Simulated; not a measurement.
Species: Ra26+. Configuration: [Kr] 4d10 4f(up 7, down 6) 5s2 5p1 (not the ground configuration).

Method: scalar-relativistic Kohn-Sham, PBE, spin-polarised, spherical densities, finite nucleus; open shells are filled with parallel spins first (spin-orbit coupling, left out, can overturn this in heavy ions); Fermi nuclear charge, rms radius 5.7211 fm; computed with a radial shooting solver on a logarithmic mesh with Libxc functionals.

Energy parts (eV):
part                       energy
total                  -671409.64
kinetic                 776487.82
electron-nucleus      -1644396.19
Hartree                 207628.39
exchange-correlation    -11129.66

Orbitals (lengths in bohr, moments of r in powers of bohr; r(max) is where P^2 peaks):
orbital  occ.  eigenvalue (eV)  <1/r>    r(max)
1s up       1        -104839.2  113.5  0.008785
1s down     1        -104838.9  113.5  0.008785
2s up       1        -19848.08  26.73   0.05165
2s down     1        -19847.88  26.73   0.05165
2p up       3        -16845.60  22.83   0.04363
2p down     3        -16845.32  22.83   0.04363
3s up       1        -5442.854  9.895    0.1458
3s down     1        -5441.564  9.897    0.1458
3p up       3        -4598.239  8.787    0.1474
3p down     3        -4596.877  8.789    0.1474
3d up       5        -3814.829  8.195    0.1202
3d down     5        -3813.736  8.196    0.1202
4s up       1        -1835.818  4.340    0.3244
4s down     1        -1833.772  4.339    0.3244
4p up       3        -1555.758  3.873    0.3439
4p down     3        -1553.766  3.872    0.3440
4d up       5        -1257.438  3.520    0.3464
4d down     5        -1255.401  3.520    0.3464
4f up       7        -937.1287  3.205    0.3011
4f down     6        -934.8806  3.205    0.3012
5s up       1        -841.7295  2.119    0.6534
5s down     1        -838.5368  2.119    0.6530
5p up       1        -741.4862  1.918    0.7070
5p down     0        -738.3133  1.917    0.7070

The highest occupied level is 5p up at -741.49 eV. The density falls to 0.001 e/bohr^3 at r = 1.48 bohr.

Run time: the calculation behind this took 0.25 s (wall time) on one thread (processor not recorded).
